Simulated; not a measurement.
All-electron atom: the helium ion He+ in 1s1.

Calculated with a radial shooting solver on a logarithmic mesh with Libxc functionals: scalar-relativistic Kohn-Sham, PBEsol, spin-polarised, spherical densities, finite nucleus; open shells are filled with parallel spins first; Gaussian nuclear charge, rms radius 1.6755 fm.

Energy parts (hartree):
part                    energy
total                 -1.96968
kinetic                1.96204
electron-nucleus      -3.96146
Hartree                0.61550
exchange-correlation  -0.58576

Orbitals (lengths in bohr, moments of r in powers of bohr):
orbital  occ.  eigenvalue (hartree)  <1/r>
1s up       1              -1.52569  1.981

The highest occupied level is 1s up at -41.516 eV. Summed over all electrons, <r^2> = 0.7864 bohr^2, which gives a Langevin (diamagnetic) susceptibility term of -0.623 x 10^-6 cm^3/mol. For comparison, the ionisation energy in NIST's Atomic Spectra Database is 54.418 eV (theoretical). In exact Kohn-Sham theory the highest level is minus the ionisation energy, but local and semilocal functionals leave it too shallow, through self-interaction and a potential that decays too fast; potentials with the right tail come closer. The spin density at the nucleus is 2.541 e/bohr^3 (1s 2.541).

The calculation behind this took 0.04 s (wall time) on one thread (processor not recorded).
